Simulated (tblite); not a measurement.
Species: C8H11F3.
Atom-mapped SMILES: `[CH2:1]=[C:2]([C:3]([F:4])=[C:5]([F:6])[F:7])[C:8]([CH3:9])([CH3:10])[CH3:11]` (hydrogens: H12, H13 on C1; H14, H15, H16 on C9; H17, H18, H19 on C10; H20, H21, H22 on C11)

Structure used (GFN2-xTB), in Å, numbered top down from 1:
```xyz
22
C8H11F3 angstrom
C      1.097    0.446   -1.639
C      0.693    0.100   -0.421
C      1.699    0.009    0.651
F      1.647   -1.050    1.489
C      2.666    0.896    0.873
F      2.835    2.010    0.170
F      3.580    0.812    1.832
C     -0.746   -0.217   -0.041
C     -1.724    0.340   -1.079
C     -1.065    0.419    1.318
C     -0.924   -1.740    0.036
H      2.134    0.629   -1.861
H      0.414    0.554   -2.460
H     -2.743    0.204   -0.724
H     -1.631   -0.182   -2.028
H     -1.556    1.402   -1.239
H     -0.892    1.493    1.283
H     -0.460   -0.006    2.113
H     -2.109    0.249    1.569
H     -0.666   -2.198   -0.917
H     -1.960   -1.976    0.265
H     -0.298   -2.176    0.809
```

All values are computed: GFN2-xTB (tblite) harmonic vibrations without scaling, gas phase. Against measured fundamentals such values can be off by several per cent, at times by over 20. One conformer, not necessarily the lowest.

Harmonic wavenumbers (cm⁻¹): 40.6, 60.7, 113.9, 149.8, 181.8, 208.3, 231.2, 245.0, 269.2, 289.0, 298.4, 339.5, 376.9, 385.0, 409.8, 439.3, 458.1, 536.4, 550.6, 647.1, 690.0, 712.0, 802.6, 912.8, 920.6, 962.7, 966.8, 970.0, 1011.2, 1038.8, 1044.6, 1124.1, 1199.3, 1222.0, 1230.2, 1238.3, 1299.0, 1402.1, 1408.3, 1411.6, 1431.9, 1489.6, 1491.7, 1495.8, 1507.5, 1510.1, 1519.0, 1673.3, 1743.0, 3028.4, 3033.8, 3035.2, 3035.9, 3040.6, 3043.0, 3048.2, 3055.6, 3067.4, 3123.1, 3163.9.

A = 1830, B = 728.6, C = 629.0 MHz; mass 164.081 u (most abundant isotopes); point group C1, symmetry number 1.

Question: What is the zero-point energy?

Answer: Half the sum of the wavenumbers: 37667 cm⁻¹ = 107.70 kcal/mol.

Question: What is S at 400 K and 1 bar for an ideal gas of classical rigid rotors and harmonic oscillators?

Answer: Translation 42.68, rotation 31.20, vibration 50.67: S = 124.6 cal/(mol K).

Question: And Cp and H(400 K) − H(0)?

Answer: Cp = 58.90 cal/(mol K), of which vibrations give 50.95 (their classical limit is 60 R = 119.2); H(400 K) − H(0) = 13.87 kcal/mol without the zero-point energy, 10.69 from vibrations.

Question: Which modes carry the vibrational entropy at 400 K?

Answer: 40.6 cm⁻¹: 5.81; 60.7 cm⁻¹: 5.02; 113.9 cm⁻¹: 3.77; 149.8 cm⁻¹: 3.24; 181.8 cm⁻¹: 2.87; 208.3 cm⁻¹: 2.61 cal/(mol K); the other 54 give 27.36 together.

Question: What must be added to the electronic energy to get the Gibbs energy at 400 K and 1 bar?

Answer: ZPE + [H(400 K) − H(0)] − T·S = 107.70 + 13.87 − 49.82 = 71.75 kcal/mol.

Question: How do the functions run with temperature in this model?

Answer: 
```tsv
T (K)	S (cal/(mol K))	Cp (cal/(mol K))	H − H(0) (kcal/mol)	G − H(0) (kcal/mol)	ln q(vib)
150	82.9	29.4	2.67	-9.78	3.54
250	101.0	42.1	6.26	-19.00	6.94
298.15	108.9	47.8	8.42	-24.05	8.59
600	151.9	76.2	27.48	-63.67	18.60
900	186.2	92.8	53.03	-114.57	27.64
```

q(vib) and H(0) count from the zero-point level.

Question: Blend soft modes into free rotors: weight 1/[1 + (100 cm⁻¹/ν̃)⁴] for the oscillator and the rest for a rotor with moment μB/(μ + B), μ = h/(8π²ν), B = 10⁻⁴⁴ kg m². What vibrational entropy results?

Answer: 47.35 cal/(mol K) in place of 50.67, which changes −T·S at 400 K by +1.33 kcal/mol.

Hindered rotation and anharmonicity are outside this model. Other conformers, if any are populated, would add a mixing term that is left out. The structure is chiral; the term R ln 2 for an equal mix with its mirror image is left out.

The run took 1.6 s wall on Arm Neoverse N1, one thread, shared host with 64 logical CPUs at a one-minute load of 48. The figure is for the frequency step alone.
